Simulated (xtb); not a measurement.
cyclopentanone (C$_{5}$H$_{8}$O), singlet, at a GFN2-xTB geometry, atoms displaced at random by about 0.06 Å a coordinate; xtb with GFN2-xTB.

A correct input:

Input for xtb:
```
$ xtb mol.xyz --gfn 2 --chrg 0 --uhf 0 --ohess --json

# file mol.xyz
14

O      0.89596207     1.97562887    -0.33656892
C      0.34172659     0.86030715    -0.21440817
C      1.10373961    -0.44162003     0.00931764
C      0.02025814    -1.57229549     0.02856601
C     -1.24003811    -0.92872237     0.55451822
C     -1.23003282     0.46782127     0.01915701
H      1.95594062    -0.59389118    -0.66305232
H      1.66821738    -0.43681075     0.98629054
H      0.45100473    -2.41774160     0.62986011
H     -0.06826344    -1.81512357    -1.08571658
H     -1.17963247    -0.87511244     1.59931660
H     -2.11719681    -1.34598783     0.14521760
H     -1.54608389     0.66225192    -1.05227368
H     -1.58340519     1.37592138     0.60590924
```

It converges to -18.85297 Eh.

Edit:
```diff
-$ xtb mol.xyz --gfn 2 --chrg 0 --uhf 0 --ohess --json
+$ xtb mol.xyz --gfn 2 --chrg 0 --uhf 0 --ohess --optimise --json
```

### Question
What does the program do after this edit?

### Answer
An option is misspelt. The program ignores the option; the run is otherwise unchanged.

Edit:
```diff
-$ xtb mol.xyz --gfn 2 --chrg 0 --uhf 0 --ohess --json
+$ xtb mol.xyz --gfn 3 --chrg 0 --uhf 0 --ohess --json
```

### Question
Predict the outcome of the edited job.

### Answer
--gfn 3 names no method. The program accepts it and gives the same energy as the correct input, -18.85297 Eh, so here the slip does no harm.

Edit:
```diff
-$ xtb mol.xyz --gfn 2 --chrg 0 --uhf 0 --ohess --json
+$ xtb mol.xyz --gfn 2 --chrg 0 --uhf 0 --ohess --alpb heexane --json
```

### Question
Predict the outcome of the edited job.

### Answer
The solvent name is misspelt. The program stops before any SCF cycle: `-1- solv_model_loadInternalParam: solvent: 'heexane' is not parametrized`.
